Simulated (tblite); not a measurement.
Compound: C4H2F3S (doublet state).
Numbering: `[C:1]#[C:2][CH2:3][S:4][C:5]([F:6])([F:7])[F:8]` (hydrogens: H9, H10 on C3)

Geometry (GFN2-xTB, Å), atoms numbered from 1 in this order:
```
atom  x, y, z in Å
C1     2.339    0.603    1.391
C2     1.743    0.219    0.429
C3     1.014   -0.234   -0.746
S4    -0.475    0.771   -1.064
C5    -1.526    0.135    0.296
F6    -1.576   -1.199    0.290
F7    -1.086    0.506    1.494
F8    -2.764    0.589    0.153
H9     1.628   -0.111   -1.639
H10    0.712   -1.275   -0.628
```

Method: GFN2-xTB as coded in tblite; computed harmonic values from a numerical Hessian at the method's own geometry, unscaled. Errors from tens to a few hundred cm⁻¹ against measured bands are possible. One conformer, not necessarily the lowest. Open shells enter through the occupations alone, without spin polarisation, and single modes of such species can be off by tens of per cent.

Harmonic wavenumbers (cm⁻¹): 27.0, 61.5, 151.7, 171.0, 211.8, 266.8, 293.4, 358.1, 420.5, 476.3, 488.9, 675.6, 680.7, 827.2, 956.2, 1009.2, 1065.5, 1077.0, 1100.6, 1180.3, 1372.4, 2296.5, 2971.5, 2986.2.

A = 2926, B = 1304, C = 1135 MHz; mass 138.983 u (most abundant isotopes); point group C1, symmetry number 1; spin multiplicity 2.

Task: What is the zero-point energy?

Result: Half the sum of the wavenumbers: 10563 cm⁻¹ = 30.20 kcal/mol.

Task: Entropy at 298.15 K, 1 bar (ideal gas, RRHO, classical rotation)?

Result: Translation 40.73, rotation 28.70, vibration 25.37, spin (R ln 2) 1.38: S = 96.2 cal/(mol K).

Task: And Cp and H(298.15 K) − H(0)?

Result: Cp = 30.86 cal/(mol K), of which vibrations give 22.91 (their classical limit is 24 R = 47.7); H(298.15 K) − H(0) = 6.13 kcal/mol without the zero-point energy, 3.76 from vibrations.

Task: Which modes carry the vibrational entropy at 298.15 K?

Result: 27.0 cm⁻¹: 6.04; 61.5 cm⁻¹: 4.41; 151.7 cm⁻¹: 2.65; 171.0 cm⁻¹: 2.42; 211.8 cm⁻¹: 2.03; 266.8 cm⁻¹: 1.62 cal/(mol K); the other 18 give 6.20 together.

Task: What must be added to the electronic energy to get the Gibbs energy at 298.15 K and 1 bar?

Result: ZPE + [H(298.15 K) − H(0)] − T·S = 30.20 + 6.13 − 28.67 = 7.66 kcal/mol.

Task: How do the functions run with temperature in this model?

Result: 
| T (K) | S (cal/(mol K)) | Cp (cal/(mol K)) | H − H(0) (kcal/mol) | G − H(0) (kcal/mol) | ln q(vib) |
| --- | --- | --- | --- | --- | --- |
| 50 | 60.5 | 12.5 | 0.51 | -2.51 | 0.83 |
| 100 | 70.6 | 17.2 | 1.25 | -5.81 | 1.97 |
| 373.15 | 103.5 | 34.5 | 8.59 | -30.03 | 7.98 |
| 500 | 114.3 | 39.2 | 13.29 | -43.87 | 10.45 |
| 750 | 131.4 | 44.9 | 23.87 | -74.68 | 14.79 |
| 1000 | 144.8 | 48.1 | 35.52 | -109.26 | 18.51 |

q(vib) and H(0) count from the zero-point level.

Task: Blend soft modes into free rotors: weight 1/[1 + (100 cm⁻¹/ν̃)⁴] for the oscillator and the rest for a rotor with moment μB/(μ + B), μ = h/(8π²ν), B = 10⁻⁴⁴ kg m². What vibrational entropy results?

Result: 22.54 cal/(mol K) in place of 25.37, which changes −T·S at 298.15 K by +0.84 kcal/mol.

Hindered rotation and anharmonicity are outside this model. Other conformers, if any are populated, would add a mixing term that is left out. The structure is chiral; the term R ln 2 for an equal mix with its mirror image is left out.

The GFN2-xTB harmonic vibrations run behind this (10 atoms in its input) took 0.27 s on one thread of Arm Neoverse V1. The host was shared, so the time is rough.
